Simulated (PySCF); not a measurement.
Predicted microwave data (PBE0/pcSseg-1 in PySCF (dipole) on a GFN2-xTB geometry, gas phase) for one isomer of C7H11ClO:

- Rotational constants: A = 2331, B = 935.8, C = 817.3 MHz
- Dipole components: |μa| = 2.49 D, |μb| = 2.13 D, |μc| = 0.01 D
- Inertial defect: -138.52 u·Å²
- κ: -0.84

Question: Which candidate fits, each taken in the one conformer that was computed?
A. `[CH2:1]=[C:2]([C:3](=[O:4])[Cl:5])[C:6]([CH3:7])([CH3:8])[CH3:9]` with C1–C2–C3–O4 -144°
B. `Cl[C@@]12CC[C@@H](OC1)[C@H]2C`
C. `[CH3:1][C:2]([CH3:3])([CH3:4])/[CH:5]=[CH:6]/[C:7](=[O:8])[Cl:9]` with C5–C6–C7–O8 0°
D. `[CH3:1][CH2:2][C@@:3]1([CH3:4])[CH2:5][C@H:6]1[C:7](=[O:8])[Cl:9]` with C1–C2–C3–C4 -68°, C5–C6–C7–O8 23°
E. `[CH3:1][CH2:2][C@@:3]1([C:4](=[O:5])[Cl:6])[CH2:7][C@H:8]1[CH3:9]` with C1–C2–C3–C4 -71°, C2–C3–C4–O5 -9°
F. `[O:1]=[C:2]([Cl:3])[CH:4]1[CH2:5][CH2:6][CH2:7][CH2:8][CH2:9]1` with O1–C2–C4–C5 122°, C2–C4–C5–C6 -68°, C4–C5–C6–C7 -59°, C5–C6–C7–C8 59°, C6–C7–C8–C9 -57°

Answer: A. It is C=C(C(=O)Cl)C(C)(C)C, an asymmetric top, point group C1. The candidates at the same level (rigid rotor, commonest isotopes):

```csv
SMILES,A (MHz),B (MHz),C (MHz),μa (D),μb (D),μc (D),Δ (u·Å²),point group,rotor
O=C(Cl)C1CCCCC1,2433,997.7,862.3,2.22,1.20,1.65,-128.12,C1,asymmetric top
CC(C)(C)/C=C/C(=O)Cl,2866,589.2,547.1,4.30,1.33,0.00,-110.23,Cs,near-prolate asymmetric top
C=C(C(=O)Cl)C(C)(C)C,2331,935.8,817.3,2.49,2.13,0.01,-138.52,C1,asymmetric top
CC[C@@]1(C)C[C@H]1C(=O)Cl,2466,791.2,707.8,3.03,2.15,0.31,-129.62,C1,near-prolate asymmetric top
C[C@@H]1[C@H]2CC[C@]1(Cl)CO2,2089,1344,1126,0.93,0.44,1.24,-169.08,C1,asymmetric top
CC[C@@]1(C(=O)Cl)C[C@H]1C,1618,1213,839.3,3.19,1.70,0.83,-126.92,C1,asymmetric top
```

`CC(C)(C)/C=C/C(=O)Cl` has B 37 % too low; `C[C@@H]1[C@H]2CC[C@]1(Cl)CO2` has B 44 % too high; `CC[C@@]1(C(=O)Cl)C[C@H]1C` has A 31 % too low; `O=C(Cl)C1CCCCC1` has B 7 % too high; `CC[C@@]1(C)C[C@H]1C(=O)Cl` has B 15 % too low. No structure here is proved a minimum.

Run times: 6 timed runs behind this (PBE0/pcSseg-1 NMR shielding; inputs of 20 atoms) took 33 s to 2.8 min of wall time each (median 2.1 min), on one thread of AMD EPYC or Arm Neoverse V2 (where recorded). Some hosts were shared with other jobs.
